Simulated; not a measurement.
A set of 12 reactions (group exchange), with CCSD(T)/CBS values in kJ/mol:

| reaction | ΔE |
| --- | --- |
| `[OH][Ga]([OH])[SeH]` + `O=CC[SiH3]` → `O=CC([SiH3])[SeH]` + `[OH][GaH][OH]` | 137.3 |
| `[F][Zn][GeH]1[CH2][SiH2]1` + `[OH][AlH2]` → `[OH][AlH][Zn][F]` + `[CH2]1[SiH2][GeH2]1` | 28.4 |
| `[Br][GaH][Br]` + `[SiH3]OCI` → `[SiH3][O][Ga]([Br])[Br]` + `CI` | -154.8 |
| `[SiH3]C1=CS1` + `O[AsH]O` → `O[AsH][SiH3]` + `OC1=CS1` | 100.5 |
| `[SiH3][SiH2]BS` + `C=S` → `[SiH3][SiH2]BC=S` + H₂S | 64.3 |
| `CN[BH][GeH3]` + `CC(C)F` → `CNBF` + `C[CH](C)[GeH3]` | -175.3 |
| `C#CCC[SiH3]` + `C#N` → `N#C[SiH3]` + `C#CCC` | -49.1 |
| `CC[O][SbH][SiH3]` + `CC` → `C[CH2][SbH][SiH3]` + `CCO` | 20.2 |
| `O[SiH](O)[O][GeH3]` + `C=CC(O)F` → `C=C[SiH](O)O` + `OC(F)[O][GeH3]` | 126.8 |
| `[BH2][SnH2][BH]F` + CH₄ → `[BH2][SnH2][CH3]` + `BF` | 10.6 |
| `C=CC[SiH2]F` + `[InH3]` → `C=C[CH2][InH2]` + `F[SiH3]` | 6.0 |
| `C[C](=N)[SnH3]` + `[OH][Al]([SiH3])[Cl]` → `[OH][Al]([SiH3])[SnH3]` + `CC(=N)Cl` | 129.0 |

Calculated with an electronic-structure code (gas phase, PBE0-D4/def2-TZVP geometries, no zero-point term in ΔE). CCSD(T)/CBS is the MP2 limit (def2-TZVPP, def2-QZVPP) plus CCSD(T) − MP2 in def2-TZVPP, frozen cores. This one scheme is used for every species. DFT in def2-TZVPP. B3LYP here is the variant with VWN-RPA as its local correlation; programs differ in this. def2 core potentials past Kr. For As, Br, Ga, Ge, I, In, Sb, Se, Sn outer-core shells are correlated without core-valence functions, which leaves a few kJ/mol of doubt a bond. Scalar relativity is left out up to krypton. One conformer a species, not always the lowest. Close contacts that the SMILES don't draw, and that count in the energies: S···B 2.18 Å in `[SiH3][SiH2]BC=S`.

(1) Give the mean, mean absolute and largest difference (level minus CCSD(T)/CBS, kJ/mol) for: PBE-D4, PBE0-D4, B3LYP-D4, ωB97X-V, PBE, r2SCAN, PBE0, B3LYP, MP2/def2-TZVPP, SCS-MP2/def2-TZVPP, HF/def2-QZVPP, HF/CBS(def2), MP2/CBS(def2), CCSD/CBS(def2). (An estimate is asked.)

The largest T1 diagnostic in the set is 0.020, for `[SiH3][SiH2]BC=S` (customary mark 0.02).

CCSD(T)/CBS is a level of theory with its own doubt, and the functionals carry their triple-zeta basis error, so these figures describe this set and don't rank the functionals.

Answers

(1) The calculation gave: 
```tsv
level	mean	mean absolute	largest
PBE-D4	-3.2	14.3	-26.6
PBE0-D4	-2.3	10.2	-26.8
B3LYP-D4	0.9	7.1	14.9
ωB97X-V	0.8	6.6	18.8
PBE	-2.8	14.2	-26.7
r2SCAN	-1.1	8.5	-14.9
PBE0	-2.0	10.7	-26.9
B3LYP	1.7	8.9	15.0
MP2/def2-TZVPP	-2.6	5.2	-14.1
SCS-MP2/def2-TZVPP	-0.5	4.3	-9.4
HF/def2-QZVPP	6.3	13.1	31.8
HF/CBS(def2)	6.4	13.2	31.7
MP2/CBS(def2)	-2.0	5.9	-13.4
CCSD/CBS(def2)	1.1	2.4	6.1
```

Wall-clock times of runs on species here (3 to 14 atoms): PBE-D4/def2-TZVPP single point (48 runs), 0.2 to 7 s each on 2 to 4 threads, plus one NVIDIA H100 GPU for 2 of the runs; wB97X-V/def2-TZVPP single point (48 runs), 0.45 to 26 s each on 2 to 4 threads, plus one NVIDIA H100 GPU for 2 of the runs; MP2/def2-QZVPP single point (34 runs), 2.4 to 34 s each on 2 to 4 threads, plus one NVIDIA H100 GPU for 6 of the runs; PBE0-D4/def2-TZVP vibrational analysis (36 runs), 1.7 s to 12 min each on 2 to 4 threads, plus one NVIDIA H100 GPU for 4 of the runs. They ran on various AMD EPYC, Arm Neoverse and Intel Xeon processors (where recorded). Some hosts and some GPUs were shared, and the program was a development build.
